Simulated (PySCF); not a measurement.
**Electron correlation in Sn²⁺ (tin, charge +2)**

[Kr] 4d10 5s1 6s1, high-spin 3S determinant (an excited configuration). Calculation: PySCF 2.14, in x2c-TZVPPall with one added diffuse shell each of s, p, d, f type (9s7p5d3f, 76 functions); the spin-free X2C one-electron Hamiltonian (Gaussian nucleus). Frozen: [Kr] 4d10; 2 electrons correlated.

With two correlated electrons CCSD is exact within the correlated space (frozen core and kept virtual orbitals).

```tsv
level	correlation energy (mhartree)
CCSD	-7.02
```

Diagnostics: T1 = 0.0064, D1 = 0.0129, largest double amplitude 0.056.

Question: Is a single reference adequate?

Answer: Yes, within this model without spin-orbit coupling: T1 lies below 0.03 and no double amplitude reaches 0.07.

Run time: the PySCF run behind this took 2.8 s (wall time) on one thread of Arm Neoverse N1. The host was shared, so the time is rough. Work shared with other runs, such as the integrals, isn't counted.
